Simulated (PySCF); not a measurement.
Species: `CO[SiH2]/C(=C\F)[SiH2][SiH2]C`. The columns A, B, C and D hold Mulliken, IAO, Hirshfeld and ESP-fitted charges (e) of one PBE0/pcSseg-1 density (PySCF), in a shuffled order. Coordinates in Å (GFN2-xTB); the density's dipole moment is (-0.16, 0.16, 1.33) D.

```json
{"atom": "C1", "x": "-2.289", "y": "1.583", "z": "-0.156", "A": "-0.035", "B": "-0.313", "C": "-0.196", "D": "-0.018"}
{"atom": "O2", "x": "-1.485", "y": "0.999", "z": "-1.137", "A": "-0.219", "B": "-0.315", "C": "-0.634", "D": "-0.645"}
{"atom": "Si3", "x": "-1.223", "y": "-0.577", "z": "-1.437", "A": "+0.386", "B": "+0.539", "C": "+0.996", "D": "+0.947"}
{"atom": "C4", "x": "-0.431", "y": "-1.431", "z": "0.064", "A": "-0.212", "B": "-0.290", "C": "-0.615", "D": "-0.821"}
{"atom": "C5", "x": "-1.166", "y": "-1.721", "z": "1.121", "A": "+0.057", "B": "+0.107", "C": "+0.172", "D": "+0.294"}
{"atom": "F6", "x": "-2.499", "y": "-1.462", "z": "1.179", "A": "-0.079", "B": "-0.177", "C": "-0.279", "D": "-0.285"}
{"atom": "Si7", "x": "1.422", "y": "-1.793", "z": "0.103", "A": "+0.238", "B": "+0.103", "C": "+0.457", "D": "+0.391"}
{"atom": "Si8", "x": "2.652", "y": "0.171", "z": "0.040", "A": "+0.252", "B": "+0.439", "C": "+0.455", "D": "+0.312"}
{"atom": "C9", "x": "1.587", "y": "1.679", "z": "0.490", "A": "-0.211", "B": "-0.459", "C": "-0.699", "D": "-0.636"}
{"atom": "H10", "x": "-2.011", "y": "1.231", "z": "0.840", "A": "+0.032", "B": "+0.135", "C": "+0.130", "D": "+0.105"}
{"atom": "H11", "x": "-2.150", "y": "2.664", "z": "-0.206", "A": "+0.048", "B": "+0.144", "C": "+0.151", "D": "+0.118"}
{"atom": "H12", "x": "-3.341", "y": "1.345", "z": "-0.326", "A": "+0.042", "B": "+0.154", "C": "+0.134", "D": "+0.110"}
{"atom": "H13", "x": "-2.455", "y": "-1.286", "z": "-1.785", "A": "-0.081", "B": "-0.086", "C": "-0.143", "D": "-0.098"}
{"atom": "H14", "x": "-0.259", "y": "-0.432", "z": "-2.517", "A": "-0.077", "B": "-0.107", "C": "-0.134", "D": "-0.123"}
{"atom": "H15", "x": "-0.837", "y": "-2.182", "z": "2.043", "A": "+0.059", "B": "+0.140", "C": "+0.154", "D": "+0.103"}
{"atom": "H16", "x": "1.669", "y": "-2.621", "z": "1.297", "A": "-0.077", "B": "-0.061", "C": "-0.105", "D": "-0.069"}
{"atom": "H17", "x": "1.675", "y": "-2.672", "z": "-1.049", "A": "-0.078", "B": "-0.051", "C": "-0.103", "D": "-0.038"}
{"atom": "H18", "x": "3.792", "y": "0.135", "z": "0.975", "A": "-0.082", "B": "-0.131", "C": "-0.107", "D": "-0.056"}
{"atom": "H19", "x": "3.243", "y": "0.417", "z": "-1.285", "A": "-0.079", "B": "-0.126", "C": "-0.105", "D": "-0.051"}
{"atom": "H20", "x": "2.152", "y": "2.605", "z": "0.419", "A": "+0.045", "B": "+0.123", "C": "+0.159", "D": "+0.145"}
{"atom": "H21", "x": "1.206", "y": "1.606", "z": "1.505", "A": "+0.038", "B": "+0.112", "C": "+0.151", "D": "+0.135"}
{"atom": "H22", "x": "0.736", "y": "1.761", "z": "-0.179", "A": "+0.034", "B": "+0.119", "C": "+0.163", "D": "+0.180"}
```

Problem. Which column most likely holds the ESP-fitted charges?

Solution. B. Σ q r misses the density's dipole by 0.01 D (B), 0.95 D (A), 2.47 D (D), 3.14 D (C). Charges fitted to the outside potential are the only set here that is tied to the molecule's multipoles.

Problem. And the Hirshfeld charges?

Solution. A. The mean sizes are 0.112 e (A), 0.192 e (B), 0.258 e (D), 0.284 e (C), and Hirshfeld charges are commonly the smallest of these schemes.

As computed, A = Hirshfeld, B = ESP-fitted, C = IAO, D = Mulliken. Hydrogens on carbon: Hirshfeld +0.03 to +0.06, ESP-fitted +0.11 to +0.15, IAO +0.13 to +0.16, Mulliken +0.10 to +0.18 e.

The ESP scheme fits charges at the nuclei, held to the total charge, to the electrostatic potential on points at 1.4 to 2.0 times the van der Waals radii. The IAO scheme counts the electrons in orthogonalised intrinsic atomic orbitals, a minimal basis polarised so that it spans the occupied orbitals exactly.

Isolated species at its GFN2-xTB geometry (one conformer only).

The values belong to the conformer `[CH3:1][O:2][SiH2:3]/[C:4](=[CH:5]\[F:6])[SiH2:7][SiH2:8][CH3:9]`: C1–O2–Si3–C4 -61°, O2–Si3–C4–C5 75°, Si3–C4–Si7–Si8 63°, C4–Si7–Si8–C9 17°.

The PBE0/pcSseg-1 NMR shielding run behind this (22 atoms in its input) needed 76 s (wall time) on one thread of Arm Neoverse V1, with a peak memory of 1.1 GiB. The host was shared with other jobs.
